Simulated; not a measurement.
Reactions of `CBCSC`.

Isolated molecules relaxed with PBE0-D4/def2-TZVP; ΔE leaves out vibrations. CCSD(T)/CBS is the MP2 limit (def2-TZVPP, def2-QZVPP) plus CCSD(T) − MP2 in def2-TZVPP, frozen cores. This one scheme is used for every species. Functionals use def2-TZVPP. For Br, Ga outer-core shells are correlated without core-valence functions, which leaves a few kJ/mol of doubt a bond. Scalar relativity is left out up to krypton. One conformer a species, not always the lowest. Close contacts that the SMILES don't draw, and that count in the energies: S···B 2.35 Å in `CB(C)CS`; Br···B 2.46 Å in `CBC(Cl)Br`; S···B 2.15 Å in `CBCS`.

```json
{"reaction": "`CBCSC` + `[CH3][GaH][F]` → `C[BH][Ga]([CH3])[F]` + `CSC`", "CCSD(T)/CBS(def2) (eV)": "0.21"}
{"reaction": "`CBCSC` → `CB(C)CS`", "CCSD(T)/CBS(def2) (eV)": "?"}
{"reaction": "`CBCSC` + H₂ → `CSC` + `BC`", "CCSD(T)/CBS(def2) (eV)": "-0.07"}
{"reaction": "`CBCSC` + `ClCBr` → `CBC(Cl)Br` + `CSC`", "CCSD(T)/CBS(def2) (eV)": "-0.20"}
{"reaction": "`CBCSC` + CH₃OH → `CBCOC` + CH₃SH", "CCSD(T)/CBS(def2) (eV)": "?"}
{"reaction": "`CBCSC` + `CCCS` → `CBCS` + `CCCSC`", "CCSD(T)/CBS(def2) (eV)": "?"}
{"reaction": "`CBCSC` + `OBS[SiH3]` → `CBBO` + `CSCS[SiH3]`", "CCSD(T)/CBS(def2) (eV)": "1.59"}
{"reaction": "`CBCSC` + `CCBO` → `CBCBO` + `CCSC`", "CCSD(T)/CBS(def2) (eV)": "-0.24"}
{"reaction": "`CBCSC` → `CCBSC`", "CCSD(T)/CBS(def2) (eV)": "-0.90"}
{"reaction": "`CBCSC` + `[SiH3]S` → `CSCS[SiH3]` + `BC`", "CCSD(T)/CBS(def2) (eV)": "0.57"}
```

(1) Fill in the missing values. (An estimate is asked.)

Largest T1 diagnostic: 0.014, for `OBS[SiH3]`.

Results:

(1) Computed: `CBCSC` → `CB(C)CS`: -0.63 eV; `CBCSC` + CH₃OH → `CBCOC` + CH₃SH: +0.41 eV; `CBCSC` + `CCCS` → `CBCS` + `CCCSC`: -0.15 eV.

Wall-clock times of runs on species here (2 to 15 atoms): PBE0-D4/def2-TZVPP single point (23 runs), 0.05 to 6.5 s each; MP2/def2-QZVPP single point (19 runs), 4.7 to 49 s each; PBE0-D4/def2-TZVP relaxation (23 runs), 0.15 s to 2.6 min each; PBE0-D4/def2-TZVP vibrational analysis (16 runs), 0.15 s to 4.7 min each. They ran on 2 to 4 threads of various Arm Neoverse and Intel Xeon processors (where recorded). Some hosts were shared, and the program was a development build.
